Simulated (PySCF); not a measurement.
Cl$_{4}$SW, charge +1, doublet, at a GFN2-xTB geometry (such geometries of metal compounds can be far from the true shape) (the multiplicity is a formal guess) (core potentials on W).

PySCF was given this input:
```python
from pyscf import gto, scf, dft

mol = gto.M(
    atom='''
W     0.001107   -0.000477    0.001174
S     1.539665   -0.663608    1.632776
Cl   -1.464465    0.631196   -1.553027
Cl    0.329128    2.093364    0.548107
Cl    1.240147   -0.935531   -1.541992
Cl   -1.558724   -1.162380    1.005073
''',
    basis='def2-svp',
    ecp={'W': 'def2-svp'},
    charge=1,
    spin=1,
    verbose=4,
)

mf = dft.UKS(mol)
mf.xc = 'blyp'
mf.disp = 'd3bj'
mf = mf.density_fit(auxbasis='def2-universal-jkfit')
mf.kernel()
```

What does this run give for the HOMO energy, Mulliken (on the basis functions themselves) charges in atom order, <S^2>, total energy, number of basis functions?


```json
{
  "HOMO energy": "-11.64 eV",
  "Mulliken (on the basis functions themselves) charges in atom order": "W1 0.58, S2 0.14, Cl3 0.03, Cl4 0.09, Cl5 0.07, Cl6 0.09",
  "<S^2>": "0.764",
  "total_energy": "-2305.2486 Eh",
  "number_of_basis_functions": "122"
}
```

These values belong to the state on which the SCF converged, which isn't shown to be the lowest.

Roughly what does it cost on one core?

roughly 70 core-seconds.
